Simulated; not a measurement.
Harmonic vibrations of CH7NSiZn (`C[N]([SiH3])[ZnH]`) by finite differences.

```yaml
crystal:
  periodic: [false, false, false]
  atoms:
    - {symbol: C, position_ang: [-0.369093, 1.414005, 0.024824]}
    - {symbol: N, position_ang: [-0.148868, -0.001950, -0.229661]}
    - {symbol: Si, position_ang: [0.823492, -0.881707, 0.869070]}
    - {symbol: Zn, position_ang: [-0.861501, -0.883299, -1.666230]}
    - {symbol: H, position_ang: [-0.863771, 1.584818, 0.990409]}
    - {symbol: H, position_ang: [-1.002682, 1.874180, -0.738658]}
    - {symbol: H, position_ang: [0.572297, 1.979591, 0.036567]}
    - {symbol: H, position_ang: [2.218810, -0.355538, 0.969093]}
    - {symbol: H, position_ang: [0.276977, -0.889351, 2.260125]}
    - {symbol: H, position_ang: [0.875525, -2.286581, 0.366439]}
    - {symbol: H, position_ang: [-1.455887, -1.611169, -2.861480]}
basis:
  gaussian: {orbitals: def2-TZVP}
hamiltonian: {xc: pbe0, dispersion: d4}
phonons: {temperatures: {t_min: 298.15, t_max: 900, t_step: 200}}
```

```sh
$ dft run in.yaml --threads 4 --pin off --events-out ev --progress --plain --max-ram 10444MiB
```

Output, abridged:

```
Functional definition: PBE0
mean field -58926.58956841 eV, -2165.5122247620 hartree, gradient 1.8e-5 eV, S^2 0.000000; 0 other end points of the search recorded, 0 dependent functions left out
mean field -58926.58939368 eV, -2165.5122183409 hartree, gradient 2.0e-6 eV, S^2 0.000000; 0 other end points of the search recorded, 0 dependent functions left out
mean field -58926.58940976 eV, -2165.5122189319 hartree, gradient 2.2e-6 eV, S^2 0.000000; 0 other end points of the search recorded, 0 dependent functions left out
mean field -58926.58946055 eV, -2165.5122207982 hartree, gradient 1.7e-6 eV, S^2 0.000000; 0 other end points of the search recorded, 0 dependent functions left out
mean field -58926.58939087 eV, -2165.5122182374 hartree, gradient 1.6e-6 eV, S^2 0.000000; 0 other end points of the search recorded, 0 dependent functions left out
mean field -58926.58940212 eV, -2165.5122186509 hartree, gradient 1.5e-6 eV, S^2 0.000000; 0 other end points of the search recorded, 0 dependent functions left out
mean field -58926.58939783 eV, -2165.5122184935 hartree, gradient 1.4e-6 eV, S^2 0.000000; 0 other end points of the search recorded, 0 dependent functions left out
mean field -58926.58951063 eV, -2165.5122226389 hartree, gradient 1.8e-6 eV, S^2 0.000000; 0 other end points of the search recorded, 0 dependent functions left out
mean field -58926.58951115 eV, -2165.5122226577 hartree, gradient 1.7e-6 eV, S^2 0.000000; 0 other end points of the search recorded, 0 dependent functions left out
mean field -58926.58944673 eV, -2165.5122202904 hartree, gradient 1.8e-6 eV, S^2 0.000000; 0 other end points of the search recorded, 0 dependent functions left out
mean field -58926.58941792 eV, -2165.5122192317 hartree, gradient 1.7e-6 eV, S^2 0.000000; 0 other end points of the search recorded, 0 dependent functions left out
mean field -58926.58948159 eV, -2165.5122215715 hartree, gradient 1.8e-6 eV, S^2 0.000000; 0 other end points of the search recorded, 0 dependent functions left out
mean field -58926.58947035 eV, -2165.5122211583 hartree, gradient 1.7e-6 eV, S^2 0.000000; 0 other end points of the search recorded, 0 dependent functions left out
mean field -58926.58949326 eV, -2165.5122220002 hartree, gradient 2.9e-6 eV, S^2 0.000000; 0 other end points of the search recorded, 0 dependent functions left out
mean field -58926.58944522 eV, -2165.5122202350 hartree, gradient 2.6e-6 eV, S^2 0.000000; 0 other end points of the search recorded, 0 dependent functions left out
mean field -58926.58944093 eV, -2165.5122200771 hartree, gradient 2.8e-6 eV, S^2 0.000000; 0 other end points of the search recorded, 0 dependent functions left out
mean field -58926.58949228 eV, -2165.5122219644 hartree, gradient 2.4e-6 eV, S^2 0.000000; 0 other end points of the search recorded, 0 dependent functions left out
mean field -58926.58948854 eV, -2165.5122218270 hartree, gradient 9.8e-7 eV, S^2 0.000000; 0 other end points of the search recorded, 0 dependent functions left out
mean field -58926.58943673 eV, -2165.5122199230 hartree, gradient 2.6e-6 eV, S^2 0.000000; 0 other end points of the search recorded, 0 dependent functions left out
mean field -58926.58952856 eV, -2165.5122232977 hartree, gradient 2.2e-6 eV, S^2 0.000000; 0 other end points of the search recorded, 0 dependent functions left out
mean field -58926.58956082 eV, -2165.5122244831 hartree, gradient 2.2e-6 eV, S^2 0.000000; 0 other end points of the search recorded, 0 dependent functions left out
mean field -58926.58951688 eV, -2165.5122228685 hartree, gradient 2.3e-6 eV, S^2 0.000000; 0 other end points of the search recorded, 0 dependent functions left out
mean field -58926.58955225 eV, -2165.5122241682 hartree, gradient 1.8e-6 eV, S^2 0.000000; 0 other end points of the search recorded, 0 dependent functions left out
mean field -58926.58946781 eV, -2165.5122210649 hartree, gradient 1.7e-6 eV, S^2 0.000000; 0 other end points of the search recorded, 0 dependent functions left out
mean field -58926.58953099 eV, -2165.5122233869 hartree, gradient 1.8e-6 eV, S^2 0.000000; 0 other end points of the search recorded, 0 dependent functions left out
mean field -58926.58953531 eV, -2165.5122235456 hartree, gradient 1.5e-6 eV, S^2 0.000000; 0 other end points of the search recorded, 0 dependent functions left out
mean field -58926.58953891 eV, -2165.5122236779 hartree, gradient 1.8e-6 eV, S^2 0.000000; 0 other end points of the search recorded, 0 dependent functions left out
mean field -58926.58955629 eV, -2165.5122243167 hartree, gradient 1.4e-6 eV, S^2 0.000000; 0 other end points of the search recorded, 0 dependent functions left out
mean field -58926.58954230 eV, -2165.5122238027 hartree, gradient 1.8e-6 eV, S^2 0.000000; 0 other end points of the search recorded, 0 dependent functions left out
mean field -58926.58948853 eV, -2165.5122218266 hartree, gradient 2.2e-6 eV, S^2 0.000000; 0 other end points of the search recorded, 0 dependent functions left out
mean field -58926.58948943 eV, -2165.5122218595 hartree, gradient 2.8e-6 eV, S^2 0.000000; 0 other end points of the search recorded, 0 dependent functions left out
mean field -58926.58952379 eV, -2165.5122231225 hartree, gradient 1.9e-6 eV, S^2 0.000000; 0 other end points of the search recorded, 0 dependent functions left out
mean field -58926.58952660 eV, -2165.5122232257 hartree, gradient 1.9e-6 eV, S^2 0.000000; 0 other end points of the search recorded, 0 dependent functions left out
mean field -58926.58954384 eV, -2165.5122238592 hartree, gradient 1.6e-6 eV, S^2 0.000000; 0 other end points of the search recorded, 0 dependent functions left out
mean field -58926.58953022 eV, -2165.5122233585 hartree, gradient 1.5e-6 eV, S^2 0.000000; 0 other end points of the search recorded, 0 dependent functions left out
mean field -58926.58951075 eV, -2165.5122226432 hartree, gradient 2.5e-6 eV, S^2 0.000000; 0 other end points of the search recorded, 0 dependent functions left out
mean field -58926.58950918 eV, -2165.5122225853 hartree, gradient 1.9e-6 eV, S^2 0.000000; 0 other end points of the search recorded, 0 dependent functions left out
mean field -58926.58948802 eV, -2165.5122218079 hartree, gradient 2.2e-6 eV, S^2 0.000000; 0 other end points of the search recorded, 0 dependent functions left out
mean field -58926.58949273 eV, -2165.5122219808 hartree, gradient 2.9e-6 eV, S^2 0.000000; 0 other end points of the search recorded, 0 dependent functions left out
mean field -58926.58953758 eV, -2165.5122236293 hartree, gradient 1.9e-6 eV, S^2 0.000000; 0 other end points of the search recorded, 0 dependent functions left out
mean field -58926.58952410 eV, -2165.5122231336 hartree, gradient 1.7e-6 eV, S^2 0.000000; 0 other end points of the search recorded, 0 dependent functions left out
mean field -58926.58955392 eV, -2165.5122242295 hartree, gradient 1.4e-6 eV, S^2 0.000000; 0 other end points of the search recorded, 0 dependent functions left out
mean field -58926.58955442 eV, -2165.5122242481 hartree, gradient 7.5e-7 eV, S^2 0.000000; 0 other end points of the search recorded, 0 dependent functions left out
mean field -58926.58953073 eV, -2165.5122233774 hartree, gradient 8.3e-7 eV, S^2 0.000000; 0 other end points of the search recorded, 0 dependent functions left out
mean field -58926.58951195 eV, -2165.5122226872 hartree, gradient 1.9e-6 eV, S^2 0.000000; 0 other end points of the search recorded, 0 dependent functions left out
mean field -58926.58955325 eV, -2165.5122242049 hartree, gradient 1.6e-6 eV, S^2 0.000000; 0 other end points of the search recorded, 0 dependent functions left out
mean field -58926.58955996 eV, -2165.5122244516 hartree, gradient 2.2e-6 eV, S^2 0.000000; 0 other end points of the search recorded, 0 dependent functions left out
mean field -58926.58956597 eV, -2165.5122246724 hartree, gradient 1.9e-6 eV, S^2 0.000000; 0 other end points of the search recorded, 0 dependent functions left out
mean field -58926.58955624 eV, -2165.5122243150 hartree, gradient 1.6e-6 eV, S^2 0.000000; 0 other end points of the search recorded, 0 dependent functions left out
mean field -58926.58955754 eV, -2165.5122243627 hartree, gradient 1.8e-6 eV, S^2 0.000000; 0 other end points of the search recorded, 0 dependent functions left out
mean field -58926.58955234 eV, -2165.5122241715 hartree, gradient 1.5e-6 eV, S^2 0.000000; 0 other end points of the search recorded, 0 dependent functions left out
mean field -58926.58955721 eV, -2165.5122243504 hartree, gradient 1.5e-6 eV, S^2 0.000000; 0 other end points of the search recorded, 0 dependent functions left out
mean field -58926.58956787 eV, -2165.5122247424 hartree, gradient 2.2e-6 eV, S^2 0.000000; 0 other end points of the search recorded, 0 dependent functions left out
mean field -58926.58953107 eV, -2165.5122233899 hartree, gradient 9.1e-7 eV, S^2 0.000000; 0 other end points of the search recorded, 0 dependent functions left out
mean field -58926.58951207 eV, -2165.5122226916 hartree, gradient 2.2e-6 eV, S^2 0.000000; 0 other end points of the search recorded, 0 dependent functions left out
mean field -58926.58956687 eV, -2165.5122247055 hartree, gradient 1.9e-6 eV, S^2 0.000000; 0 other end points of the search recorded, 0 dependent functions left out
mean field -58926.58955666 eV, -2165.5122243301 hartree, gradient 1.9e-6 eV, S^2 0.000000; 0 other end points of the search recorded, 0 dependent functions left out
mean field -58926.58951342 eV, -2165.5122227413 hartree, gradient 2.5e-6 eV, S^2 0.000000; 0 other end points of the search recorded, 0 dependent functions left out
mean field -58926.58952629 eV, -2165.5122232144 hartree, gradient 1.2e-6 eV, S^2 0.000000; 0 other end points of the search recorded, 0 dependent functions left out
mean field -58926.58956137 eV, -2165.5122245033 hartree, gradient 1.7e-6 eV, S^2 0.000000; 0 other end points of the search recorded, 0 dependent functions left out
mean field -58926.58955136 eV, -2165.5122241355 hartree, gradient 2.3e-6 eV, S^2 0.000000; 0 other end points of the search recorded, 0 dependent functions left out
mean field -58926.58954844 eV, -2165.5122240284 hartree, gradient 1.5e-6 eV, S^2 0.000000; 0 other end points of the search recorded, 0 dependent functions left out
mean field -58926.58957082 eV, -2165.5122248505 hartree, gradient 1.2e-6 eV, S^2 0.000000; 0 other end points of the search recorded, 0 dependent functions left out
mean field -58926.58954501 eV, -2165.5122239020 hartree, gradient 1.6e-6 eV, S^2 0.000000; 0 other end points of the search recorded, 0 dependent functions left out
mean field -58926.58956766 eV, -2165.5122247346 hartree, gradient 9.5e-7 eV, S^2 0.000000; 0 other end points of the search recorded, 0 dependent functions left out
mean field -58926.58951861 eV, -2165.5122229320 hartree, gradient 2.5e-6 eV, S^2 0.000000; 0 other end points of the search recorded, 0 dependent functions left out
mean field -58926.58956173 eV, -2165.5122245165 hartree, gradient 1.9e-6 eV, S^2 0.000000; 0 other end points of the search recorded, 0 dependent functions left out
Total energy: -58926.79497394 eV, -2165.5197732762 hartree
Atom 0 at    -0.369093     1.414005     0.024824 Å, force    -0.000096     0.001004     0.000185 eV/Å
Atom 1 at    -0.148868    -0.001950    -0.229661 Å, force     0.000195     0.000011     0.000195 eV/Å
Atom 2 at     0.823492    -0.881707     0.869070 Å, force     0.000372    -0.000276     0.000592 eV/Å
Atom 3 at    -0.861501    -0.883299    -1.666230 Å, force    -0.000048    -0.000108    -0.000109 eV/Å
Atom 4 at    -0.863771     1.584818     0.990409 Å, force     0.000311    -0.000197    -0.000673 eV/Å
Atom 5 at    -1.002682     1.874180    -0.738658 Å, force     0.000370    -0.000358     0.000466 eV/Å
Atom 6 at     0.572297     1.979591     0.036567 Å, force    -0.000620    -0.000473    -0.000073 eV/Å
Atom 7 at     2.218810    -0.355538     0.969093 Å, force    -0.000108     0.000142    -0.000347 eV/Å
Atom 8 at     0.276977    -0.889351     2.260125 Å, force    -0.000301     0.000025    -0.000193 eV/Å
Atom 9 at     0.875525    -2.286581     0.366439 Å, force    -0.000097     0.000124    -0.000134 eV/Å
Atom 10 at    -1.455887    -1.611169    -2.861480 Å, force     0.000023     0.000106     0.000091 eV/Å
Dipole moment:    -0.132879     0.172389    -0.128568 e Å
Vibrations: 72.24 116.25 146.46 189.66 211.63 469.52 472.50 478.26 693.74 712.34 893.42 918.11 954.00 985.60 1131.58 1158.81 1192.11 1459.30 1488.22 1503.16 1968.71 2168.71 2182.09 2188.03 2990.31 3035.10 3081.61 cm⁻¹, zero-point energy 2.037150 eV
```

Hardware: 4 threads of an Intel Xeon 6985P-C on a shared host. Wall time 85 s, peak host memory 0.56 GiB.
